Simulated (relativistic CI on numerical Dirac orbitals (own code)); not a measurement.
## Electric-dipole lines of Og

These numbers are calculated, not measured: Dirac-Coulomb-Breit CI, orbitals from a KLI potential per configuration, a model potential for QED, valence Slater integrals scaled by 0.85, P86 correlation energy added to each configuration (own radial code, finite nucleus).

CI space (outside the closed core [Rn] 5f14 6d10 7s2): 7p6, 7p5.7d, 7p5.8s, 7p5.9s, 7p5.9p, 7p5.8d, 7p5.8p, 7p5.10s, 7p5.6f, 7p5.10p, 7p5.9d, 7p5.7f, 7p5.5g, 7p5.10d. Double excitations out of closed p, d and f shells are left out; levels of such configurations are missing from the list, as are those of other unlisted configurations, and high levels can miss mixing partners.

| λ vac (nm) | Lower | Upper | A (s⁻¹) | log gf | S velocity/length |
| --- | --- | --- | --- | --- | --- |
| 141.08 | 7p6 1S_0 [1] | 7p5.10d 1P°_1 [81] | 3.37e+09 | 0.48 | 0.62 |
| 150.42 | 7p6 1S_0 [1] | 7p5.10d 1P°_1 [65] | 1.75e+08 | -0.75 | 0.68 |
| 153.17 | 7p6 1S_0 [1] | 7p5.9d 3P°_1 [50] | 3.21e+07 | -1.47 | 0.63 |
| 156.92 | 7p6 1S_0 [1] | 7p5.8d 1P°_1 [43] | 2.85e+08 | -0.50 | 0.61 |
| 161.97 | 7p6 1S_0 [1] | 7p5.8d 3P°_1 [27] | 4.70e+07 | -1.26 | 0.70 |
| 173.91 | 7p6 1S_0 [1] | 7p5.7d 1P°_1 [19] | 3.90e+08 | -0.28 | 0.62 |
| 178.18 | 7p6 1S_0 [1] | 7p5.9s 1P°_1 [17] | 9.09e+07 | -0.89 | 0.90 |
| 185.70 | 7p6 1S_0 [1] | 7p5.7d 3P°_1 [11] | 8.01e+07 | -0.91 | 0.79 |
| 273.77 | 7p6 1S_0 [1] | 7p5.8s 1P°_1 [3] | 1.66e+08 | -0.25 | 0.55 |
| 310.35 | 7p5.8s 3P°_2 [2] | 7p5.10p 3P_2 [52] | 5.39e+06 | -1.41 | 1.59 |
| 350.04 | 7p5.8s 3P°_2 [2] | 7p5.9p 3P_2 [26] | 1.21e+07 | -0.95 | 1.02 |
| 352.99 | 7p5.8s 3P°_2 [2] | 7p5.9p 3D_3 [22] | 3.56e+07 | -0.33 | 0.51 |
| 398.26 | 7p5.8s 1P°_1 [3] | 7p5.9p 3P_2 [26] | 6.70e+06 | -1.10 | 0.96 |
| 509.29 | 7p5.8s 3P°_2 [2] | 7p5.8p 3P_2 [8] | 4.95e+07 | -0.02 | 0.81 |
| 530.43 | 7p5.8s 3P°_2 [2] | 7p5.8p 3D_3 [6] | 1.06e+08 | 0.50 | 0.69 |
| 582.85 | 7p5.8s 1P°_1 [3] | 7p5.8p 1S_0 [10] | 5.98e+07 | -0.52 | 0.82 |
| 612.24 | 7p5.8p 3D_2 [5] | 7p5.9d 1F°_3 [55] | 1.32e+06 | -1.29 | 0.86 |
| 614.88 | 7p5.8s 3P°_2 [2] | 7p5.8p 3D_2 [5] | 3.54e+07 | 0.00 | 0.59 |
| 618.19 | 7p5.8s 1P°_1 [3] | 7p5.8p 3P_2 [8] | 2.91e+07 | -0.08 | 0.81 |
| 634.86 | 7p5.8s 3P°_2 [2] | 7p5.8p 3P_1 [4] | 8.79e+07 | 0.20 | 0.53 |
| 642.37 | 7p5.8s 1P°_1 [3] | 7p5.8p 1P_1 [7] | 9.03e+07 | 0.22 | 0.57 |
| 659.61 | 7p5.8p 3D_3 [6] | 7p5.10d 3F°_4 [75] | 2.40e+06 | -0.85 | 0.99 |
| 757.81 | 7p5.8p 3D_3 [6] | 7p5.9d 3F°_4 [47] | 3.78e+06 | -0.53 | 1.24 |
| 780.98 | 7p5.8s 1P°_1 [3] | 7p5.8p 3D_2 [5] | 2.90e+07 | 0.12 | 0.67 |
| 835.29 | 7p5.7d 3P°_1 [11] | 7p5.7f 3D_2 [57] | 6.51e+06 | -0.47 | 0.70 |
| 840.65 | 7p5.7d 3F°_4 [12] | 7p5.7f 3G_5 [58] | 1.36e+07 | 0.20 | 0.73 |
| 874.84 | 7p5.7d 3P°_2 [13] | 7p5.7f 3D_3 [61] | 9.75e+06 | -0.11 | 0.69 |
| 938.70 | 7p5.7d 3F°_3 [14] | 7p5.7f 1G_4 [60] | 1.20e+07 | 0.15 | 0.55 |
| 954.36 | 7p5.7d 3D°_3 [15] | 7p5.7f 3F_4 [63] | 1.09e+07 | 0.13 | 0.58 |
| 991.94 | 7p5.7d 1D°_2 [16] | 7p5.7f 1F_3 [64] | 9.58e+06 | 0.00 | 0.54 |

Terms are leading LS components. Brackets give the number of a level in order of energy, since labels repeat. The list gives strong lines, with weight on those to low levels, among the lowest 81 of 127 levels, so that lines to higher ones, which can be the strongest, are missing, and without lines across small gaps between configurations, and without 30 lines that miss the measured interval by over 3.5 %, start from a term whose rates miss tabulated ones by over 60 %, have gauges far apart or, lacking measured levels, span too small a gap for the errors found; lines with a level outside our table were not tested and can miss by more. Levels whose partners in the same complex of configurations lie outside the list can be far off, and so can their lines. Rates are taken at the computed energies, electric ones in the length gauge. A velocity-to-length ratio far from 1 marks an uncertain rate.

For a near-neutral ion this model can misplace configurations by up to about 10,000 cm⁻¹ (more where the count of f electrons changes) and terms by 10 to 25 % of their spread. Rates follow the energies as ν³ (E1, M1) or ν⁵ (E2), so they and the lifetimes can be off by large factors. The fine structure of a lone outer electron comes out too small, for d and f at times inverted, and misplaced configurations move strength between like terms.

LS names give the leading component of a level, which can be under half, so a name can repeat, a term be missing and a line seem to break the LS rules.

The calculation behind this took 3 s of wall time on one thread of Arm Neoverse V2. The host was shared with other jobs.
